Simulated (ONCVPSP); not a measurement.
## scandium (Sc): ONCV pseudisation with LDA (Perdew-Wang 92), scalar-relativistic reference atom.

| Item | Value |
| --- | --- |
| Element | scandium (Sc) |
| Generator | ONCVPSP 4.0.1 |
| Type | optimised norm-conserving Vanderbilt (ONCV) |
| Functional | LDA (Perdew-Wang 92) |
| Relativity | scalar-relativistic |
| Frozen core | [Ne] 3s2 |
| Valence charge | 9 |
| Reference configuration | 3p6 3d1 4s2 |
| Partial waves | 4s: rc 2.80 bohr, ncon 4, nbas 7, qcut 2.8 1/bohr, 2 projectors, debl 2.9 Ha; 3p: rc 1.10 bohr, ncon 3, nbas 7, qcut 6.6 1/bohr, 2 projectors, debl 2.9 Ha; 3d: rc 1.40 bohr, ncon 4, nbas 8, qcut 7.2 1/bohr, 1 projector |
| Local potential | polynomial inside 0.95 bohr (lpopt 4, dvloc0 1 Ha) |
| Core correction | Teter function, fcfact 5, rcfact 1.25 |

All-electron outer shells of the reference configuration (LDA (PZ), scalar-relativistic, ld1.x):

```json
{"shell": "3s", "level (eV)": "-54.71", "outermost node (bohr)": "0.42", "outermost maximum (bohr)": "0.92"}
{"shell": "3p", "level (eV)": "-33.56", "outermost node (bohr)": "0.39", "outermost maximum (bohr)": "0.97"}
{"shell": "4s", "level (eV)": "-4.30", "outermost node (bohr)": "1.33", "outermost maximum (bohr)": "3.06"}
{"shell": "3d", "level (eV)": "-3.42", "outermost node (bohr)": "–", "outermost maximum (bohr)": "1.10"}
```

(1) Estimate the cutoffs (Ha) at which the residual kinetic energy of the hardest occupied pseudo-wave falls to 1 and 0.1 mHa per electron.

(2) Does the potential have ghost states?

(3) Which valence shell sets the plane-wave cutoff?

## Answers

(1) 74 Ha and 120 Ha.

(2) Ghosts flagged at negative energy: s at -31.8 eV; no localised positive-energy state flagged. A true bound ghost makes a file unfit for plane-wave use.

(3) 3d: 74 Ha for 1 mHa per electron, against 16 Ha for 3p.

Its largest configuration-test error is -2.7 meV (3p6 3d1 4s1 4p1). 1 of 4 tests not solved or not reliable.

Time and hardware: the ONCVPSP run behind this took 2.9 s of wall time on one thread (processor not recorded).
